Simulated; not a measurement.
Reactions of CH7NSeSi (`NC[Se][SiH3]`).

Gas-phase electronic energies from the program, PBE0-D4/def2-TZVP geometries. CCSD(T)/CBS adds triple-zeta CCSD(T) − MP2 to the extrapolated MP2 energy (def2 sets, frozen cores). This one scheme is used for every species. Double bonds are as drawn, so ΔE can hold a change between cis and trans. For Ge, Se outer-core shells are correlated without core-valence functions, which leaves a few kJ/mol of doubt a bond. Scalar relativity is left out up to krypton. Each species was taken in one conformer, which may not be the lowest.

Question: Order these by ΔE at CCSD(T)/CBS, lowest first. (Estimate.)
A. `NC[Se][SiH3]` → `C[SiH](N)[SeH]`
B. `NC[Se][SiH3]` + H₂ → `C[Se][SiH3]` + NH₃
C. `NC[Se][SiH3]` + `[SiH3]P` → `[SiH3]P[SiH3]` + `NC[SeH]`
D. `NC[Se][SiH3]` + `N[SiH](N)O` → `N[Si](N)(O)[SiH3]` + `NC[SeH]`
E. `NC[Se][SiH3]` + `F/C=[CH]/[GeH3]` → `[SiH3][Se][GeH3]` + `NC/C=C\F`
F. `NC[Se][SiH3]` → `NC[SeH]` + `[SiH2]`
G. `NC[Se][SiH3]` + `[CH3][GeH3]` → `[CH3][GeH2][CH2]N` + `[SiH3][SeH]`

Answer: A (-1.86 eV), B (-0.95 eV), E (-0.80 eV), G (-0.13 eV), C (+0.43 eV), D (+0.83 eV), F (+3.18 eV).

Largest T1 diagnostic: 0.014, for `[SiH2]`.

Wall times of runs on species here: PBE0-D4/def2-TZVP vibrational analysis (12 runs), 0.15 s to 4 min each. They ran on 2 to 4 threads of various AMD EPYC, Arm Neoverse and Intel Xeon processors (where recorded). Some shared hosts; development build.
